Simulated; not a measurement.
Problem. Coulomb parameter of the 6d shell of the hassium ion Hs3+ in the model configuration [Rn] 5f14 6d4 7s1, as a second difference U = [E(n + 0.5) + E(n - 0.5) - 2 E(n)] / (0.5)^2 with all orbitals relaxed. "Bare": the charge of the atom changes with n. "Screened": the 7s shell takes up the change at fixed total charge, which measures U(6d,6d) + U(7s,7s) - 2 U(6d,7s). Method: Dirac Kohn-Sham, PBE, spin-unpolarised, spherical densities, point nucleus; open shells are shared between the two j in proportion to 2j + 1; computed with a radial shooting solver on a logarithmic mesh with Libxc functionals. Estimate both.

Solution. U(bare) = 11.389 eV, U(screened by 7s) = 0.471 eV.

Cost: 5 timed runs behind this took 0.21 to 0.23 s of wall time each (median 0.22 s), on one thread (processor not recorded).
